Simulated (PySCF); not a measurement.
**SiGe2H6O**

The system: SiGe2H6O, a silylene (divalent Si1, bonded to 1 Ge + 1 O); neutral, singlet. The structure, one conformer, was relaxed in the gas phase by PBE0-D3(BJ)/def2-SVP. No frequency run checks that it is a minimum.

The strong deshielding of the divalent centre rests on a low-lying excitation, and density functionals tend to overstate it.

SMILES: [GeH3][O][Si][GeH3]

```xyz
10

Si   -0.709   -0.574   -1.902
Ge   -1.914   -0.042    0.227
O     0.864   -0.375   -1.421
Ge    1.902    0.085   -0.027
H    -1.270   -0.693    1.481
H    -3.390   -0.502    0.194
H    -1.942    1.482    0.514
H     1.143    1.133    0.802
H     3.186    0.657   -0.642
H     2.171   -1.196    0.776
```
Atoms count from 1 in this order.

Shieldings: GIAO PBE0/pcSseg-2. Shifts are against computed references at the same level: H TMS (σ 31.24 ppm), Si TMS (σ 341.3 ppm). Core levels by delta-SCF with SCAN, pcX-2 on the ionised atom and pcseg-1 elsewhere, spin-free X2C (2p3/2 is the spin-free 2p value less a third of a first-order spin-orbit splitting); from the vacuum level, for chosen atoms.

(1) Give the shieldings and core levels atom by atom.

(2) By CAM-B3LYP/def2-SVPD (TDDFT singlets, Tamm-Dancoff triplets, ionisation by delta-SCF), where does absorption start, and what does vertical ionisation take?

Answers

(1) 
```json
{"atoms": "Si1", "bonded to": "1 Ge + 1 O", "σ (ppm)": "-261.3", "δ (ppm)": "602.6", "core level (eV)": "2p3/2 107.34"}
{"atoms": "Ge2", "bonded to": "1 Si + 3 H", "σ (ppm)": "1712.7", "δ (ppm)": "-", "core level (eV)": "-"}
{"atoms": "O3", "bonded to": "1 Ge + 1 Si", "σ (ppm)": "-4.7", "δ (ppm)": "-", "core level (eV)": "1s 537.62"}
{"atoms": "Ge4", "bonded to": "1 O + 3 H", "σ (ppm)": "1427.3", "δ (ppm)": "-", "core level (eV)": "-"}
{"atoms": "H5 H6 H7", "bonded to": "1 Ge", "σ (ppm)": "27.86", "δ (ppm)": "3.38", "core level (eV)": "-"}
{"atoms": "H8 H9 H10", "bonded to": "1 Ge", "σ (ppm)": "25.56", "δ (ppm)": "5.69", "core level (eV)": "-"}
```

Values are those of this one static structure, with the three H of a rotating XH3 group averaged; atoms that internal rotation interchanges would show their mean in an NMR spectrum.

(2) The lowest singlet lies at 2.22 eV (f 0.003), the strongest of the first 6 at 5.79 eV (f 0.292), the lowest triplet at 1.34 eV; vertical ionisation takes 7.86 eV.

Shieldings and excitations lack spin-orbit coupling, which matters at and next to atoms heavier than Zn.

Run times: 3 timed runs behind this (inputs of 10 atoms) took 14 to 85 s of wall time each, on one thread of Arm Neoverse V1. Of these: PBE0/pcSseg-2 NMR shielding, 82 s; TDDFT CAM-B3LYP/def2-SVPD, 85 s. This isn't a like-for-like benchmark. The hosts were shared, so the times are rough.
